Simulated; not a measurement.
Input for the program:
Input:
```yaml
crystal:
  periodic: [false, false, false]
  atoms:
    - {symbol: O, position_ang: [1.14119970, 0.27275617, -0.37828883]}
    - {symbol: C, position_ang: [0.01399973, 0.30902939, 0.19007090]}
    - {symbol: H, position_ang: [-0.19132679, 1.20747699, 0.86167798]}
    - {symbol: C, position_ang: [-1.01879722, -0.56413534, 0.13347947]}
    - {symbol: H, position_ang: [-1.93523585, -0.39299447, 0.68579554]}
    - {symbol: H, position_ang: [-0.97425000, -1.46589618, -0.46246509]}
basis:
  gaussian:
    orbitals: 6-311++G__.json
hamiltonian:
  xc: b3lyp
total_charge: -1
```
The basis file holds 6-311++G** in the JSON format of the Basis Set Exchange.

Task: What does this run give for the total energy, number of basis functions?

Result: 
- total energy = -153.288944 Ha
- number of basis functions = 87

A gas-phase anion may not be bound at this level; its values then depend on the basis.
